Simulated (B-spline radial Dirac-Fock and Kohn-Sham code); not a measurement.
**Ionisation of each subshell: Re⁶⁺**

System: the Re⁶⁺ ion, [Xe] 4f14 5d1, inside a Watson sphere of charge -6 and radius 1.6 Å (a model of the Madelung potential; inside it an electron's potential energy is raised by 54.0 eV); nuclear rms radius 5.3698 fm (A = 187).

Level of theory: ΔSCF Dirac-Fock with Breit, self-energy and vacuum polarisation, finite nucleus, configuration average; a radial finite-basis atomic code. Correlation energy is missing from these numbers. Energies are counted from the vacuum level.

All terms are in eV, carry their sign (relaxation lowers the binding energy) and add up to the binding energy; ⟨r⟩ is the mean radius of the orbital in the initial state.

| subshell | −ε (Koopmans) | relaxation | Breit | self-energy | vacuum polarisation | binding energy | ⟨r⟩ (bohr) |
| --- | --- | --- | --- | --- | --- | --- | --- |
| 1s | 72163.5 | -86.17 | -239.59 | -155.67 | 29.97 | 71712.0 | 0.018 |
| 2s | 12670.8 | -50.49 | -26.89 | -22.56 | 4.08 | 12574.9 | 0.076 |
| 2p1/2 | 12098.6 | -55.03 | -44.51 | -0.22 | 0.19 | 11999.0 | 0.063 |
| 2p3/2 | 10656.0 | -51.82 | -26.82 | -1.68 | -0.15 | 10575.5 | 0.071 |
| 3s | 3015.3 | -27.40 | -4.87 | -5.18 | 0.91 | 2978.8 | 0.196 |
| 3p1/2 | 2761.2 | -28.45 | -8.36 | -0.16 | 0.04 | 2724.3 | 0.187 |
| 3p3/2 | 2443.1 | -26.74 | -4.64 | -0.42 | -0.04 | 2411.3 | 0.202 |
| 3d3/2 | 2022.2 | -29.50 | -3.60 | 0.37 | -0.04 | 1989.4 | 0.177 |
| 3d5/2 | 1953.8 | -28.88 | -2.27 | 0.19 | -0.04 | 1922.8 | 0.181 |
| 4s | 681.9 | -9.87 | -0.99 | -1.25 | 0.22 | 670.0 | 0.441 |
| 4p1/2 | 574.8 | -9.71 | -1.73 | -0.02 | 0.01 | 563.4 | 0.446 |
| 4p3/2 | 499.9 | -8.61 | -0.83 | -0.08 | -0.01 | 490.3 | 0.477 |
| 4d3/2 | 323.7 | -8.31 | -0.48 | 0.09 | -0.01 | 315.0 | 0.494 |
| 4d5/2 | 309.6 | -7.95 | -0.20 | 0.05 | -0.01 | 301.5 | 0.505 |
| 4f5/2 | 86.13 | -7.03 | 0.10 | 0.06 | -0.01 | 79.26 | 0.564 |
| 4f7/2 | 83.44 | -6.83 | 0.20 | 0.05 | -0.01 | 76.86 | 0.572 |
| 5s | 122.9 | -1.23 | -0.16 | -0.23 | 0.04 | 121.4 | 1.029 |
| 5p1/2 | 86.12 | -1.09 | -0.25 | 0.00 | 0.00 | 84.78 | 1.108 |
| 5p3/2 | 73.67 | -0.88 | -0.10 | 0.00 | 0.00 | 72.67 | 1.187 |
| 5d | 27.21 | -0.38 | -0.01 | 0.01 | 0.00 | 26.83 | 1.501 |

For the deepest level, K (1s), the Breit terms make up -0.334 % of the binding energy, QED -0.175 % and orbital relaxation -0.120 %.

Spin-orbit splittings: 2p 1423.4 eV, 3p 313.0 eV, 3d 66.59 eV, 4p 73.04 eV, 4d 13.48 eV, 4f 2.40 eV, 5p 12.11 eV.

Values without a named source are computed, but for edge energies of neutral atoms, which are taken from tables.
